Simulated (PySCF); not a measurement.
C₆H₆O, SMILES C#CCC1=COC1. Atoms are numbered in the order given.

```xyz
13

C      2.3585    -0.9568    -1.6085
C      1.6284    -1.0177    -0.6443
C      0.7153    -1.0816     0.5032
C     -0.3307    -0.0170     0.4787
C     -0.7783     0.9735     1.2708
O     -1.7646     1.4786     0.4442
C     -1.3683     0.4457    -0.5216
H      3.0124    -0.9032    -2.4580
H      1.2925    -0.9975     1.4399
H      0.2487    -2.0854     0.5238
H     -0.5830     1.4101     2.2530
H     -2.2098    -0.2334    -0.7319
H     -0.9937     0.9035    -1.4501
```

Geometry optimised at B3LYP-D3(BJ)/def2-SVP. This is a generated structure with no PubChem entry under its InChIKey; it may be hypothetical. The values are those of a single conformer.

Computed with PySCF with HF/def2-TZVP.

Atomic charges (e):

| atom | Mulliken | IAO | meta-Löwdin |
|---|---|---|---|
| C1 | -0.10 | -0.25 | -0.23 |
| C2 | -0.11 | -0.03 | -0.04 |
| C3 | -0.24 | -0.23 | -0.15 |
| C4 | -0.23 | -0.10 | -0.10 |
| C5 | 0.14 | 0.12 | 0.13 |
| O6 | -0.42 | -0.47 | -0.45 |
| C7 | 0.13 | 0.03 | 0.08 |
| H8 | 0.20 | 0.20 | 0.17 |
| H9 | 0.14 | 0.16 | 0.13 |
| H10 | 0.14 | 0.15 | 0.12 |
| H11 | 0.14 | 0.15 | 0.12 |
| H12 | 0.10 | 0.13 | 0.10 |
| H13 | 0.11 | 0.14 | 0.11 |

Computed Mayer and Wiberg (Löwdin basis) orders of the bonds:
| bond | Mayer | Wiberg |
|---|---|---|
| C1–C2 | 2.86 | 2.99 |
| C2–C3 | 1.07 | 1.25 |
| C3–C4 | 0.94 | 1.19 |
| C4–C5 | 1.94 | 1.88 |
| C5–O6 | 1.03 | 1.50 |
| C4–C7 | 1.01 | 1.13 |
| O6–C7 | 0.90 | 1.27 |
| C1–H8 | 0.93 | 0.92 |
| C3–H9 | 0.98 | 0.82 |
| C3–H10 | 1.00 | 0.82 |
| C5–H11 | 0.96 | 0.89 |
| C7–H12 | 0.97 | 0.90 |
| C7–H13 | 0.96 | 0.89 |
